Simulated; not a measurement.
This geometry of CH3BCl2 + H2S (10 atoms, charge 0, multiplicity 1) is a first-order saddle point.

Computed with RKS PBE0-D4/def2-SVP.

```xyz
10
Properties=species:S:1:pos:R:3
B -0.069 0.415 -0.098
Cl 0.008 -0.249 1.975
C 1.332 0.070 -0.711
H 1.467 -1.019 -0.784
H 1.385 0.484 -1.732
H 2.172 0.484 -0.132
Cl -1.563 -0.250 -0.814
S -0.221 2.299 0.443
H -1.568 2.331 0.550
H -0.069 1.254 1.737
```

Q: Which two structures does it join? (They come from a converged band through this point; their orientation in space is the band's.)

A: Bonds broken: B1–Cl2, S8–H10. Bonds formed: B1–S8, Cl2–H10. CH3BCl2 + H2S becomes CH4BClS + ClH.

Initial state:

```xyz
10
Properties=species:S:1:pos:R:3
B 0.052 -0.317 0.024
Cl 0.080 -0.796 1.723
C 1.369 -0.077 -0.768
H 1.723 -1.061 -1.127
H 1.217 0.559 -1.651
H 2.164 0.344 -0.137
Cl -1.512 -0.378 -0.792
S -0.264 2.775 0.747
H -1.545 2.502 0.426
H -0.410 2.268 1.989
```

Final state:

```xyz
10
Properties=species:S:1:pos:R:3
B -0.105 0.790 -0.594
Cl 0.131 -0.472 2.773
C 1.299 0.157 -0.829
H 1.390 -0.711 -0.151
H 1.399 -0.229 -1.855
H 2.133 0.839 -0.612
Cl -1.565 0.013 -1.199
S -0.238 2.328 0.351
H -1.585 2.427 0.365
H 0.015 0.677 2.186
```

Q: How far does it lie above each of them?

A: 0.75 eV above the first and 0.67 eV above the second. This is the barrier of this one path; another mechanism may lie lower. The orbitals stay closed-shell, which can raise the energy where a bond breaks towards radicals; this wasn't checked here.

The run took 6 min on 2 threads of Arm Neoverse V1, with other jobs on the host, peak memory 0.28 GiB.
